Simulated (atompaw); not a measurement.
**boron PAW (atompaw): all-electron and pseudo phase curves**

```
Element                 : B
Generator               : atompaw 4.2.0.5
Type                    : PAW
Functional              : LDA (PW92)
Relativity              : scalar-relativistic
Frozen core             : [He]
Valence charge          : 3
Reference configuration : 2s2 2p1
Partial waves           : 2s (bound): rc 1.90 bohr; 2s channel at 0.2 Ry: rc 1.15 bohr; 2p (bound): rc 1.90 bohr; 2p channel at 2.8 Ry: rc 1.90 bohr
Local potential         : ultrasoft scheme with l = 2 at -0.5 Ry, radius 1.75 bohr
Core correction         : smooth core density matched at 1.86 bohr
Augmentation charge     : gaussian compensation charge, radius 1.70 bohr; PAW radius 1.90 bohr; waves and projectors: custom polynom gramschmidtortho
```

The phase is arctan(r·u′/u) with u = r·R(r), unwrapped; energies in Ry, scanned from -3 to 5 Ry. A pole is an energy at which the radial function vanishes at the test radius. The pseudo phase is shifted by a multiple of π to meet the all-electron one at the reference energy, and phase errors are pseudo minus all-electron; the curves can meet again beyond the range given. Levels narrower than the energy grid can be missing from the lists of poles.

```
channel  radius (bohr)  reference energy (Ry)  poles, all-electron  poles, pseudo  unbroken range about the reference energy with phases within 0.05 rad  phase error 1 Ry above the reference energy (rad)
      s           1.91                  -0.69                 1.42     1.41, 3.44                                                              below 2.9                                             -0.000
      p           1.91                  -0.27                 1.39           1.40                                                              below 4.4                                             +0.003
```

Phases in the p channel:

```csv
E (Ry),all-electron,pseudo
-3.00,1.230,1.236
-2.52,1.188,1.194
-2.04,1.126,1.132
-1.56,1.025,1.030
-1.08,0.831,0.835
-0.60,0.355,0.357
-0.12,-0.597,-0.596
0.36,-1.190,-1.188
0.84,-1.431,-1.428
1.32,-1.557,-1.555
1.80,-1.642,-1.641
2.28,-1.713,-1.712
2.76,-1.782,-1.782
3.24,-1.863,-1.862
3.72,-1.972,-1.966
4.20,-2.146,-2.121
4.68,-2.475,-2.385
```

Run time: the atompaw run behind this took 1.1 s on one thread (processor not recorded).
